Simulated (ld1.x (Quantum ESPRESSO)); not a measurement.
## PBE PAW dataset for dysprosium (Dy), scalar-relativistic all-electron reference.

dysprosium, PAW, made with ld1.x (Quantum ESPRESSO) 7.5 (PBE, scalar-relativistic). Core [Kr] 4d10, reference 4f10 5s2 5p6 5d0 6s2 6p0. Waves: 5s (bound): rcut 1.70, rcutus 1.90 bohr; 6s (bound): rcut 1.70, rcutus 1.90 bohr; 5p (bound): rcut 2.05, rcutus 2.15 bohr; 6p (bound, empty): rcut 2.05, rcutus 2.15 bohr; 5d (bound, empty): rcut 3.30, rcutus 3.50 bohr; 5d channel at 2.95 Ry: rcut 3.30, rcutus 3.50 bohr; 4f (bound): rcut 0.70, rcutus 0.90 bohr; 4f channel at 2.3 Ry: rcut 0.70, rcutus 0.90 bohr. Local part: all-electron potential smoothed inside 1.40 bohr (lloc = -1). Core correction: Bessel-smoothed model core, default radius (core density twice the valence density). Augmentation charge: BESSEL, radius 0.50 bohr.

All-electron outer shells of the reference configuration (PBE, scalar-relativistic, ld1.x):

| shell | level (eV) | outermost node (bohr) | outermost maximum (bohr) |
| --- | --- | --- | --- |
| 4p | -291.60 | 0.28 | 0.51 |
| 4d | -153.01 | 0.26 | 0.53 |
| 5s | -48.92 | 0.63 | 1.16 |
| 5p | -25.35 | 0.67 | 1.33 |
| 6s | -3.75 | 1.57 | 3.48 |
| 4f | -3.11 | – | 0.54 |
| 5d | -1.17 | 0.76 | 2.11 |
| 6p | -1.16 | 1.93 | 4.82 |

Estimate the cutoffs (Ry, on a coarse ladder) from which the occupation-weighted sum of valence levels, in a spherical-Bessel basis at the reference potential, stays within 10 and 1 mRy of its value at 400 Ry.

260 Ry and over 300 Ry.

What does a ghost test show?

No extra level below or beside the all-electron valence levels (s, p, d, f tested).

Is the overlap operator S = 1 + Σ q|β⟩⟨β| positive definite (Bessel basis up to 400 Ry)?

Yes: its lowest eigenvalue is 0.06 (p channel).

Which valence shell sets the plane-wave cutoff?

4f: its level needs 260 Ry to come within 1 mRy, against 18 Ry for 5s.

Its largest configuration-test error is -45 meV (4f10 5s2 5p6 5d0 6s0 6p0). Test run stopped at test 3 of 7 (negative rho).

The run behind this took 2.2 s on one thread (processor not recorded).
